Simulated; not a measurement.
The numbers below are computed, except where a source is named.
All-electron atom: Po in [Xe] 4f14 5d9.5 6s2 6p4 7s0.5 (fractional occupations, a model configuration). Code: a radial shooting solver on a logarithmic mesh with Libxc functionals. Model: Dirac Kohn-Sham, PBE, spin-unpolarised, spherical densities, finite nucleus; open shells fill j = l - 1/2 first; Fermi nuclear charge, rms radius 5.5628 fm.

Radial electron density D(r) = 4 pi r^2 rho(r):

```
   r/bohr * D(r) (the largest magnitude, 159, reaches the edge; | marks zero)
 0.001918 |           *
 0.002269 |              *
 0.002685 |                 *
 0.003176 |                    *
 0.003757 |                        *
 0.004444 |                             *
 0.005257 |                                 *
 0.006219 |                                    *
 0.007356 |                                       *
 0.008633 |                                         *
  0.01021 |                                          *
  0.01208 |                                          *
  0.01429 |                                        *
   0.0169 |                                      *
     0.02 |                                     *
  0.02365 |                                      *
  0.02798 |                                         *
   0.0331 |                                              *
  0.03916 |                                                   *
  0.04632 |                                                      *
  0.05436 |                                                     *
   0.0643 |                                                *
  0.07606 |                                            *
  0.08998 |                                           *
   0.1064 |                                               *
   0.1259 |                                                   *
   0.1489 |                                                 *
   0.1762 |                                         *
   0.2084 |                                *
   0.2465 |                             *
   0.2893 |                                *
   0.3422 |                                   *
   0.4049 |                               *
   0.4789 |                      *
   0.5665 |              *
   0.6702 |          *
   0.7928 |         *
   0.9378 |       *
    1.109 |     *
    1.312 |   *
    1.552 |  *
    1.822 | *
    2.155 |*
    2.549 |*
    3.016 |*
    3.567 *
     4.22 *
    4.992 *
    5.905 *
    6.985 *
    8.263 *
    9.697 *
    11.47 *
    13.57 *
    16.05 *
    18.99 *
```

D(r) has 4 maxima, at r = 0.0104, 0.0478, 0.133, 0.340 bohr, and minima at 0.0205, 0.0851, 0.241 bohr, inside which lie 2.03, 11.02, 30.07 electrons.

Time and hardware: the calculation behind this needed 0.18 s of wall time on one thread (processor not recorded).
